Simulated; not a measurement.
Reaction (formal exchange of groups at a C–C bond): `OC[CH2][SnH3]` + CH₄ → `CCO` + `[CH3][SnH3]`

Isolated molecules relaxed with PBE0-D4/def2-TZVP; ΔE leaves out vibrations. CCSD(T)/CBS is the MP2 limit (def2-TZVPP, def2-QZVPP) plus CCSD(T) − MP2 in def2-TZVPP, frozen cores. This one scheme is used for every species. DFT in def2-TZVPP. Elements past krypton have def2 core potentials. For Sn outer-core shells are correlated without core-valence functions, which leaves a few kJ/mol of doubt a bond. One conformer a species, not always the lowest.

(1) Is it downhill or uphill in electronic energy at CCSD(T)/CBS, and by how much? (Best estimate.)

(2) What do these levels give: r2SCAN-D4, PBE, r2SCAN, CCSD/def2-TZVPP, MP2/CBS(def2), CCSD/CBS(def2)? (An estimate is asked.)

Largest T1 diagnostic among the species: 0.012.

## Answers

(1) The program gave: Nearly level: ΔE = +1.9 kJ/mol.

(2) The calculation gave: r2SCAN-D4 0.1, PBE -2.1, r2SCAN -0.8, CCSD/def2-TZVPP -0.7, MP2/CBS(def2) 4.3, CCSD/CBS(def2) 0.4 kJ/mol.

In def2-TZVPP, CCSD(T) changes the Hartree–Fock value by +8.7 kJ/mol (the triples alone add +1.5 kJ/mol) and MP2 changes it by +11.1 kJ/mol. The D4 term adds +4.3 kJ/mol with B3LYP and +2.6 kJ/mol with PBE0; it sums over pairs of atoms, weighted by their polarisabilities, and B3LYP, whose exchange is more repulsive, gets the larger term.

B3LYP here is the variant with VWN-RPA as its local correlation; programs differ in this.

Wall times of runs on species here (5 to 12 atoms): PBE0-D4/def2-TZVPP single point (4 runs), 0.25 to 2.3 s each on 2 to 4 threads; CCSD(T)/def2-QZVPP single point, 4.8 s on 2 threads; MP2/def2-QZVPP single point (3 runs), 4.7 to 17 s each on 2 to 4 threads; PBE0-D4/def2-TZVP vibrational analysis (3 runs), 1.7 to 63 s each on 2 threads. The processor was Arm Neoverse V2 (where recorded). Some hosts were shared with other jobs. The program was a development build.
